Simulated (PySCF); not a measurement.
Spinor energies of Po(3+) (polonium, charge +3)

Start: [Xe] 4f14 5d10 6s2 6p1; 6p1/2 filled at m_j = +1/2. Calculated with PySCF 2.14 in x2c-TZVPall-2c: generalised Hartree-Fock with the X2C-1e Hamiltonian and a Gaussian nucleus; one run each with spin-orbit coupling (SO) switched off, then screened by Boettger's factors.

```tsv
spinor shell	electrons	ε, spin-free (eV)	ε, screened SO (eV)	weight of nominal j (screened SO)	rms radius, screened SO (bohr)
1s1/2	2	-93674.3	-93628.9	1.000	0.0175
2s1/2	2	-17094.2	-17079.5	1.000	0.0706
2p1/2	2	-14610.1	-16393.6	1.000	0.0596
2p3/2	4	-14610.1	-13932.7	1.000	0.0681
3s1/2	2	-4246.5	-4241.3	1.000	0.180
3p1/2	2	-3528.9	-3932.0	1.000	0.172
3p3/2	4	-3528.9	-3371.7	1.000	0.189
3d3/2	4	-2804.2	-2872.3	1.000	0.165
3d5/2	6	-2804.2	-2754.3	1.000	0.170
4s1/2	2	-1050.9	-1048.9	1.000	0.393
4p1/2	2	-811.90	-912.71	1.000	0.396
4p3/2	4	-811.90	-771.70	1.000	0.431
4d3/2	4	-535.36	-550.45	1.000	0.437
4d5/2	6	-535.36	-523.41	1.000	0.448
4f5/2	6	-230.63	-232.84	1.000	0.465
5s1/2	2	-226.25	-225.43	1.000	0.865
5p1/2	2	-155.61	-175.22	1.000	0.924
5p3/2	4	-155.61	-147.19	1.000	1.01
5d3/2	4	-71.620	-73.420	1.000	1.22
5d5/2	6	-71.620	-69.471	1.000	1.26
6s1/2	2	-47.415	-47.160	0.998	2.08
6p1/2	1	-34.534	-37.156	1.000	2.37
```

(1) Where does 4f7/2 lie, and what is the 4f spin-orbit splitting (screened SO)?

```tsv
quantity	spin-free	screened SO
E (hartree)	-22173.13144	-22217.89618
M_J	1/2	1/2
⟨J²⟩	1.243	0.756
⟨L²⟩	2.018	2.218
⟨S²⟩	0.756	0.957
```

Each row is a mean over spinors that exchange with the open shell spreads, by up to 0.833 eV (6s1/2).

Breit and QED terms are absent; they matter most for the inner s and p1/2 levels.

Densities and radii are taken from the X2C orbitals without a picture-change correction, which distorts them close to the nucleus.

Without spin-orbit coupling the j labels of p, d and f shells carry no meaning; the spin-free column gives the mean over the occupied spinors of each nl shell, and its ⟨J²⟩ belongs to a mixture of degenerate components.

Answers

(1) At -226.88 eV, 5.964 eV above 4f5/2.
